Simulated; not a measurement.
Cl4+, 13 electrons, occupied as [He] 2s2 2p5.75 3s2 3p1 4s0.25 (fractional occupations, a model configuration).

Method: scalar-relativistic Kohn-Sham, XLYP, spin-polarised, spherical densities, finite nucleus; open shells are filled with parallel spins first; Fermi nuclear charge, rms radius 3.3654 fm; computed with a radial shooting solver on a logarithmic mesh with Libxc functionals.

Energy parts (eV):
| part | energy |
|---|---|
| total | -12378.990 |
| kinetic | 12438.846 |
| electron-nucleus | -28621.758 |
| Hartree | 4520.334 |
| exchange-correlation | -716.412 |

Orbitals (lengths in bohr, moments of r in powers of bohr):
orbital  occ.  eigenvalue (eV)      <r>
1s up       1        -2833.304  0.09094
1s down     1        -2832.490  0.09092
2s up       1        -325.5441   0.4403
2s down     1        -324.3215   0.4406
2p up       3        -265.6230   0.4010
2p down  2.75        -264.1757   0.4015
3s up       1         -77.4237    1.326
3s down     1         -75.3952    1.332
3p up       1         -62.9876    1.409
3p down     0         -61.0509    1.422
4s up    0.25         -31.0696    2.930

The highest occupied level is 4s up at -31.070 eV. The configuration is held as typed, so some empty levels lie below it. Spin moment in Bohr magnetons: 1.5. The spin density at the nucleus is 1.108 e/bohr^3 (1s -0.583, 2s 0.393, 3s 0.041, 4s 1.257). The density falls to 0.001 e/bohr^3 at r = 3.22 bohr.

Time and hardware: the run behind this took 0.1 s of wall time on one thread (processor not recorded).
